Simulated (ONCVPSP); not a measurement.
## What one change does to a pseudopotential (nobelium, ONCV)

```json
{
  "Element": "nobelium",
  "Generator": "ONCVPSP 4.0.1",
  "Type": "optimised norm-conserving Vanderbilt (ONCV)",
  "Functional": "PBE",
  "Relativity": "scalar-relativistic",
  "Frozen core": "[Xe] 4f14",
  "Valence charge": "34",
  "Reference configuration": "5d10 5f14 6s2 6p6 7s1.75 7p0.25",
  "Partial waves": "6s+7s: rc 2.15 bohr, ncon 5, nbas 9, qcut 5.5 1/bohr, 2 projectors; 6p+7p: rc 2.40 bohr, ncon 4, nbas 8, qcut 5.6 1/bohr, 2 projectors; 5d: rc 1.15 bohr, ncon 4, nbas 9, qcut 11.8 1/bohr, 2 projectors, debl 1.7 Ha; 5f: rc 1.45 bohr, ncon 4, nbas 8, qcut 13.5 1/bohr, 2 projectors, debl 2.4 Ha",
  "Local potential": "polynomial inside 1.15 bohr (lpopt 2, dvloc0 6 Ha)",
  "Core correction": "polynomial model core, fcfact 0.5"
}
```

In the d channel the program set the typed energies aside and used -5.404, 0.250 Ha.

Change: d: qcut 15.3.

Cutoffs: the cutoffs (Ha) at which the residual kinetic energy of the hardest occupied pseudo-wave falls to 1 and 0.1 mHa per electron; they do not see the model core or the augmentation charge, which bear on the density cutoff. Errors are all-electron minus pseudo energies relative to the spin-unpolarised reference configuration.

Q: Predict the effect on cutoff, ghosts and configuration errors.

A: The potential gets harder (66 Ha and 74 Ha → 71 Ha and 82 Ha); the errors of the 3 common tests hardly move; neither file shows a bound ghost. The waves are optimised to have the least kinetic energy above qcut, so the cutoff follows it (qcut²/2 in Ha).

| quantity | base | changed |
| --- | --- | --- |
| cutoff, loose | 66 Ha | 71 Ha |
| cutoff, tight | 74 Ha | 82 Ha |
| loose cutoff by channel | s 12 Ha, p 6.9 Ha, d 60 Ha, f 66 Ha | s 12 Ha, p 6.9 Ha, d 71 Ha, f 66 Ha |
| bound ghosts | none | none |
| GHOST(+) flags under 300 eV | none | none |
| tests with a reliable result | 3 of 4 | 3 of 4 |
| error for 5d10 5f14 6s2 6p6 7s2 7p0, meV [ΔE -0.84 eV] | +0.7 | +0.7 |
| error for 5d10 5f14 6s2 6p6 7s1 7p0, meV [ΔE 6.04 eV] | -4.4 | -4.4 |
| error for 5d10 5f14 6s2 6p6 7s0 7p1, meV [ΔE 10.77 eV] | -8.4 | -8.3 |
| s: phases at 2.18 bohr within 0.05 rad from the reference energy up to (Ha; the scan ends near 5) | to the end of the scan | to the end of the scan |
| p: phases at 2.44 bohr within 0.05 rad from the reference energy up to (Ha; the scan ends near 5) | 4.6 | 4.6 |
| d: phases at 1.17 bohr within 0.05 rad from the reference energy up to (Ha; the scan ends near 5) | to the end of the scan | to the end of the scan |
| f: phases at 1.47 bohr within 0.05 rad from the reference energy up to (Ha; the scan ends near 5) | to the end of the scan | to the end of the scan |
| rms error of d²Exc/dni dnj with the model core, mHa | 1.40 | 1.40 |

Time and hardware: of two timed runs behind this, the shorter took 6.4 s of wall time and the longer 6.8 s, on one thread (processor not recorded).
